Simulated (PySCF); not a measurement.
B₂F₃, charge +1, singlet, at a GFN2-xTB geometry (a state made from the parent by changing its charge); PBE0/6-31G*, IEF-PCM(n-hexane) (PySCF).

Here is a job for PySCF.
```python
from pyscf import gto, scf, dft, solvent

mol = gto.M(
    atom='''
F     2.31889706   -0.22164704    0.00422628
B     1.11909345   -0.10696626    0.00203959
B    -0.65659603    0.06275939   -0.00119667
F    -1.18262011    1.22702270    0.11614990
F    -1.39321996   -0.98081628   -0.12084446
''',
    basis='6-31g*',
    charge=1,
    verbose=3,
)

mf = dft.RKS(mol)
mf.xc = 'pbe0'
mf = mf.PCM()
mf.with_solvent.method = 'IEF-PCM'
mf.with_solvent.eps = 1.8819
mf.with_solvent.r_probe = 0.5
mf.kernel()
mf.analyze()
```

Problem. What does PySCF print? Leave out banner, timings and long lists.

Solution. 
```
WARN: PCM is an experimental feature. It is still in testing.
Features and APIs may be changed in the future.

converged SCF energy = -348.702203610758
**** MO energy ****
MO #1   energy= -25.102952981648   occ= 2
MO #2   energy= -24.9674378928586  occ= 2
MO #3   energy= -24.9674215709952  occ= 2
MO #4   energy= -7.1646400992725   occ= 2
MO #5   energy= -7.09239265041288  occ= 2
MO #6   energy= -1.57094732864566  occ= 2
MO #7   energy= -1.44351908916865  occ= 2
MO #8   energy= -1.41539635749328  occ= 2
MO #9   energy= -0.856218211342428 occ= 2
MO #10  energy= -0.770132761152645 occ= 2
MO #11  energy= -0.768218536420563 occ= 2
MO #12  energy= -0.768199319556804 occ= 2
MO #13  energy= -0.720687513121961 occ= 2
MO #14  energy= -0.717093458556642 occ= 2
MO #15  energy= -0.673423952782588 occ= 2
MO #16  energy= -0.610254302261222 occ= 2
MO #17  energy= -0.598180943400783 occ= 2
MO #18  energy= -0.58917118408888  occ= 2
MO #19  energy= -0.277424154572157 occ= 0
MO #20  energy= -0.249072689927276 occ= 0
MO #21  energy= -0.126034773826229 occ= 0
MO #22  energy= -0.0890145034943362 occ= 0
MO #23  energy= 0.0409087902447633 occ= 0
MO #24  energy= 0.129034171869173  occ= 0
MO #25  energy= 0.150496347253277  occ= 0
MO #26  energy= 0.219553336634227  occ= 0
 ** Mulliken atomic charges  **
charge of    0F =      0.00859
charge of    1B =      0.72398
charge of    2B =      0.60208
charge of    3F =     -0.16732
charge of    4F =     -0.16733

WARN: System has nonzero charge 1; the dipole moment is origin-dependent.
Location of origin: [0. 0. 0.]

Dipole moment(X, Y, Z, Debye):  4.19515, -0.40089,  0.00774
```
